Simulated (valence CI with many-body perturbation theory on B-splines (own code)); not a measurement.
The 50-electron sequence from Sn to Lv66+

Level of theory: valence CI with perturbative core correlation (CI+MBPT): four valence electrons over a frozen Dirac-Fock core [Kr] 4d10, radial functions for each j: 11 s, 11 p, 9 d, 7 f, 5 g, 2 h, 1 i, with the one-electron correlation potential Σ1, the two-electron term Σ2, the three-electron term Σ3, Breit, model QED; selected CI, second order for the rest, scaled by the run's own slope (own B-spline code, finite nucleus). Basis and details of the method differ along the sequence, and some ions are missing.

Excitation energies in eV above the lowest level of each ion. Labels name the leading LS component, so a column can jump where levels mix; a blank means that no level of the computed list carries the label, and where several do, the lowest of them is shown. The ionisation energies from NIST are mostly theoretical or semi-empirical. By estimate, terms of the open shell hold to 2 to 4 % up to charges of about 25 and to about 1 % beyond; near the neutral end and where shells cross, configurations can be misplaced by 0.1 to 0.6 eV.

```tsv
Ion	Lowest level	IE (eV)	IE, NIST (eV)	4f⁴ ⁵I_4	4f⁴ ⁵I_5	4f⁴ ⁵F_1	4f⁴ ³K_6	4f⁴ ⁵G_2	4f⁴ ⁵G_3
Sn	5s²5p² ³P_0	7.3391	7.34392						
Xe4+	5s²5p² ³P_0	54.783	54.1 ± 0.5						
Ce8+	5s²5p² ³P_0	125.6	125 ± 2.2						
Sm12+	4f²5s² ³H_4	229.11	237 ± 12						
Dy16+	4f⁴ ⁵I_4	357.38	366 ± 19	0	0.5512	3.056	3.950	4.205	4.351
Yb20+	4f⁴ ⁵I_4	530.62	540 ± 30	0	1.021	3.938	5.254	5.161	5.421
W24+	4f⁴ ⁵I_4	732.67	734.1 ± 1.7	0	1.748	5.019	6.930	6.324	6.681
Pt28+	4f⁴ ⁵I_4	963.04	980 ± 50	0	2.823	6.410	9.177	7.844	8.255
Pb32+	4f⁴ ⁵I_4	1221.5	1240 ± 60	0	4.345	8.219	12.23	9.789	10.26
Fr37+	4f⁴ ⁵I_4	1583.8	1600 ± 80	0	7.017	11.23	17.55	12.97	13.52
Pa41+	4f⁴ ⁵I_4	1905	1910 ± 100	0	9.878	14.36		16.24	16.86
Es49+	4f⁴ ⁵I_4	2630.7	2580 ± 120	0	17.89	22.94	23.27	25.06	25.85
Lr53+	4f⁴ ³H_4	3035.3	2960 ± 150	26.99	23.23	28.56	29.09	30.82	31.68
Bh57+	4f⁴ ³H_4	3467.8		33.44	29.57	35.22	35.89	37.59	38.54
Rg61+	4f⁴ ³H_4	3928.1		41.01	37.03	43.00	43.77	45.48	46.52
Lv66+	4f⁴ ³H_4	4542.7		52.24	48.09	54.47	55.33	57.10
```

**Question.** Does the computed ground configuration or its J change in this range?

**Answer.** Yes, from 5s²5p² ³P_0 in Ce8+ to 4f²5s² ³H_4 in Sm12+; from 4f²5s² ³H_4 in Sm12+ to 4f⁴ ⁵I_4 in Dy16+.

Shares of the ionisation energy in eV, for some of the ions:

| Ion | Σ1 | Σ2 | Σ3 | Breit | QED |
| --- | --- | --- | --- | --- | --- |
| Sn | 0.457 | -0.256 | 0.00339 | -0.00437 | 0.00321 |
| Ce8+ | 1.61 | -0.475 | -0.0400 | -0.0954 | 0.00940 |
| Dy16+ | 2.95 | 6.57 | 0.0341 | 0.0440 | 0.0223 |
| W24+ | 3.39 | 8.51 | 0.0483 | -0.0538 | 0.0489 |
| Pb32+ | 3.65 | 9.73 | 0.0625 | -0.290 | 0.0888 |
| Pa41+ | 3.82 | 10.7 | 0.0743 | -0.741 | 0.153 |
| Lr53+ | 3.96 | 11.5 | 0.0820 | -1.69 | 0.273 |
| Rg61+ | 4.03 | 11.9 | 0.0835 | -2.59 | 0.377 |

Time and hardware: 16 timed runs behind this took 3.3 to 14 min of wall time each (median 5 min), on one thread of various Arm Neoverse and Intel Xeon processors. The hosts were shared with other jobs.
